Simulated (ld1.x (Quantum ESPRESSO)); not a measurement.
## Am: ultrasoft pseudisation with LDA (PZ), scalar-relativistic reference atom.

* Element: americium (Am)
* Generator: ld1.x (Quantum ESPRESSO) 7.5
* Type: ultrasoft
* Functional: LDA (PZ)
* Relativity: scalar-relativistic
* Frozen core: [Xe] 4f14 5d10 5f6
* Valence charge: 11
* Reference configuration: 6s2 6p6 6d1.5 7s1.5 7p0
* Partial waves: 6s (bound): rcut 2.55, rcutus 2.90 bohr; 7s (bound): rcut 2.55, rcutus 2.90 bohr; 6p (bound): rcut 2.25, rcutus 2.40 bohr; 7p (bound, empty): rcut 2.25, rcutus 2.40 bohr; 6d (bound): rcut 2.70, rcutus 3.00 bohr; 6d channel at 2.3 Ry: rcut 2.70, rcutus 3.00 bohr; 6f channel at -0.05 Ry: rc 2.25 bohr
* Local potential: the f channel
* Core correction: none
* Augmentation charge: PSQ, inside the norm-conserving radii

All-electron outer shells of the reference configuration (LDA (PZ), scalar-relativistic, ld1.x):

```json
{"shell": "5d", "level (eV)": "-115.24", "outermost node (bohr)": "0.41", "outermost maximum (bohr)": "0.75"}
{"shell": "6s", "level (eV)": "-53.82", "outermost node (bohr)": "0.73", "outermost maximum (bohr)": "1.26"}
{"shell": "6p", "level (eV)": "-25.08", "outermost node (bohr)": "0.83", "outermost maximum (bohr)": "1.50"}
{"shell": "5f", "level (eV)": "-5.71", "outermost node (bohr)": "0.41", "outermost maximum (bohr)": "0.95"}
{"shell": "7s", "level (eV)": "-4.49", "outermost node (bohr)": "1.64", "outermost maximum (bohr)": "3.31"}
{"shell": "6d", "level (eV)": "-2.05", "outermost node (bohr)": "1.00", "outermost maximum (bohr)": "2.30"}
{"shell": "7p", "level (eV)": "-1.15", "outermost node (bohr)": "2.10", "outermost maximum (bohr)": "4.87"}
```

(1) Is a potential produced?

Answers

(1) No. ld1.x (Quantum ESPRESSO) 7.5 stopped with "run_pseudo: Errors in PS-KS equation": the pseudo-atom solver did not find the valence states with the expected number of nodes, which is the usual sign of a ghost state. Before that it printed "Warning: n=1, l=0 expected 0 nodes, found *".

Time and hardware: the calculation behind this lasted 0.97 s of wall time on one thread (processor not recorded).
